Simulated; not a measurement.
`C[Se]C(C)=O` + `C[Se][SiH3]` → `C[Se][SiH2][Se]C` + `CC=O`  (formal exchange of groups at the Se–C bond)

Computed with an electronic-structure code on PBE0-D4/def2-TZVP structures; ΔE is electronic, products minus reactants. CCSD(T)/CBS adds triple-zeta CCSD(T) − MP2 to the extrapolated MP2 energy (def2 sets, frozen cores). This one scheme is used for every species. DFT in def2-TZVPP. B3LYP here is the variant with VWN-RPA as its local correlation; programs differ in this. For Se outer-core shells are correlated without core-valence functions, which leaves a few kJ/mol of doubt a bond. Scalar relativity is left out up to krypton. Each species was taken in one conformer, which may not be the lowest.

`C[Se]C(C)=O`:

Z-matrix (Å, degrees):
```
C
Se 1 1.945
H 1 1.088 2 111.1
H 1 1.090 2 105.6 3 118.1
H 1 1.088 2 111.1 3 -123.8
C 2 1.939 1 102.5 3 62.3
O 6 1.197 2 117.9 1 -179.9
C 6 1.500 2 117.9 1 0.1
H 8 1.092 6 110.5 2 59.9
H 8 1.092 6 110.6 2 -59.1
H 8 1.089 6 108.6 2 -179.7
```

`C[Se][SiH3]`:

Cartesian coordinates in Å:
```
C -0.318 1.207 1.006
Se -0.604 -0.729 1.079
Si 0.292 -1.200 -0.949
H 0.745 1.429 0.933
H -0.711 1.610 1.938
H -0.859 1.637 0.166
H 0.186 -2.670 -1.123
H 1.717 -0.780 -1.015
H -0.447 -0.504 -2.036
```

`C[Se][SiH2][Se]C`:

Z-matrix (Å, degrees):
```
C
Se 1 1.959
H 1 1.088 2 110.1
H 1 1.088 2 110.5 3 122.4
H 1 1.089 2 106.4 3 -118.7
Si 2 2.273 1 97.5 3 -49.9
Se 6 2.259 2 109.6 1 153.0
H 6 1.490 2 106.5 1 30.8
H 6 1.485 2 113.6 1 -89.7
C 7 1.958 6 97.3 2 -61.7
H 10 1.088 7 109.7 6 51.7
H 10 1.088 7 106.4 6 170.6
H 10 1.088 7 110.0 6 -70.4
```

`CC=O`:

```xyz
7

C    -0.185   -0.460   -0.414
C     0.224    0.593    0.565
O    -0.213    0.699    1.677
H    -0.578    0.016   -1.318
H    -0.934   -1.123    0.018
H     0.696   -1.033   -0.721
H     0.990    1.309    0.193
```

CCSD(T)/CBS gives -68.8 kJ/mol.

(1) Another level gave -65.2 kJ/mol. Which?
A. HF/def2-TZVPP
B. r2SCAN/def2-TZVPP
C. B3LYP-D4/def2-TZVPP
D. PBE0-D4/def2-TZVPP

Largest T1 diagnostic among the species: 0.014.

## Answers

(1) D. PBE0-D4 -65.2, r2SCAN -54.1, B3LYP-D4 -60.5, HF/def2-TZVPP -76.7 kJ/mol.

From PBE to PBE0 (25 % exact exchange), in def2-TZVPP and without D4, ΔE moves by −10.1 kJ/mol. In def2-TZVPP, CCSD(T) changes the Hartree–Fock value by +13.0 kJ/mol (the triples alone add +3.8 kJ/mol) and MP2 changes it by +11.0 kJ/mol.

CCSD(T)/CBS has its own doubt, a few kJ/mol and more with outer-core shells, so smaller differences from it don't rank the levels.

Wall-clock times of runs on species here (7 to 13 atoms): PBE0-D4/def2-TZVPP single point (4 runs), 0.75 to 7 s each on 2 to 4 threads, plus one NVIDIA H100 GPU for one of the runs; B3LYP-D4/def2-TZVPP single point (4 runs), 1 to 10 s each on 2 to 4 threads, plus one NVIDIA H100 GPU for one of the runs; PBE0-D4/def2-TZVP relaxation (4 runs), 12 to 50 s each on 2 to 4 threads, plus one NVIDIA H100 GPU for one of the runs; CCSD(T)/def2-TZVPP single point (4 runs), 8 s to 4.7 min each on 2 to 4 threads, plus one NVIDIA H100 GPU for one of the runs; PBE0-D4/def2-TZVP vibrational analysis (2 runs), 21 s to 4 min each on 2 to 4 threads. They ran on various AMD EPYC and Arm Neoverse processors (where recorded). Some hosts and some GPUs were shared with other jobs. The program was a development build.
